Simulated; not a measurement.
Reactions of CH5FO2Si (`C[Si](O)(O)F`).

Isolated molecules relaxed with PBE0-D4/def2-TZVP; ΔE leaves out vibrations. CCSD(T)/CBS is the MP2 limit (def2-TZVPP, def2-QZVPP) plus CCSD(T) − MP2 in def2-TZVPP, frozen cores. Small cases extrapolate CCSD(T) itself. Functionals use def2-TZVPP. def2 core potentials past Kr. For Ga, Se, Sn, Te outer-core shells are correlated without core-valence functions, which leaves a few kJ/mol of doubt a bond. Scalar relativity is left out up to krypton. Each species was taken in one conformer, which may not be the lowest.

```
                                                                              reaction  MP2/CBS(def2) (eV)  r2SCAN-D4 (eV)  CCSD(T)/CBS(def2) (eV)
                   `C[Si](O)(O)F` + `Cl[CH2][SnH3]` → `C[CH](Cl)[SnH3]` + `O[SiH](O)F`                0.45            0.54                    0.48
                                         `C[Si](O)(O)F` + `BO` → `BO[Si](C)(O)O` + H–F                0.51            0.61                    0.53
`C[Si](O)(O)F` + `[CH3][Ga]([CH3])[TeH]` → `C[Si](O)(F)[TeH]` + `[CH3][Ga]([CH3])[OH]`                1.16            1.16                    1.18
                                      `C[Si](O)(O)F` + H₂Se → `O[Si](O)(F)[SeH]` + CH₄               -0.61           -0.56                   -0.55
                                       `C[Si](O)(O)F` + `C=C` → `C=C[Si](O)(O)F` + CH₄               -0.04           -0.04                   -0.03
                                                      `C[Si](O)(O)F` → `OF` + `C[Si]O`                9.73            9.25                    9.34
                               `C[Si](O)(O)F` + `O[SiH3]` → `O[Si](O)(F)O[SiH3]` + CH₄               -1.35           -1.34                   -1.36
                                                      `C[Si](O)(O)F` → `C[Si]F` + `OO`                8.48            8.13                    8.14
                                          `C[Si](O)(O)F` + HCl → `C[Si](O)(F)Cl` + H₂O                0.01            0.06                    0.06
                                           `C[Si](O)(O)F` + H–F → `C[Si](O)(F)F` + H₂O               -0.45           -0.48                   -0.46
```

Largest T1 diagnostic: 0.014, for `C[Si]O`.

Extrapolated directly: `C[Si](O)(O)F` → `OF` + `C[Si]O`; `C[Si](O)(O)F` → `C[Si]F` + `OO`.

Wall-clock times of runs on species here (2 to 13 atoms): PBE0-D4/def2-TZVPP single point (25 runs), 0.15 to 6.5 s each on 2 to 4 threads, plus one NVIDIA H100 GPU for one of the runs; CCSD(T)/def2-QZVPP single point (13 runs), 0.75 s to 2 min each on 2 to 4 threads, plus one NVIDIA H100 GPU for 4 of the runs; PBE0-D4/def2-TZVP relaxation (25 runs), 0.65 s to 3.8 min each on 2 to 4 threads, plus one NVIDIA H100 GPU for 2 of the runs; PBE0-D4/def2-TZVP vibrational analysis (22 runs), 0.8 s to 3.5 min each on 2 to 4 threads, plus one NVIDIA H100 GPU for one of the runs. They ran on various AMD EPYC and Arm Neoverse processors (where recorded). Some hosts and some GPUs were shared, so the times are rough. The program was a development build.
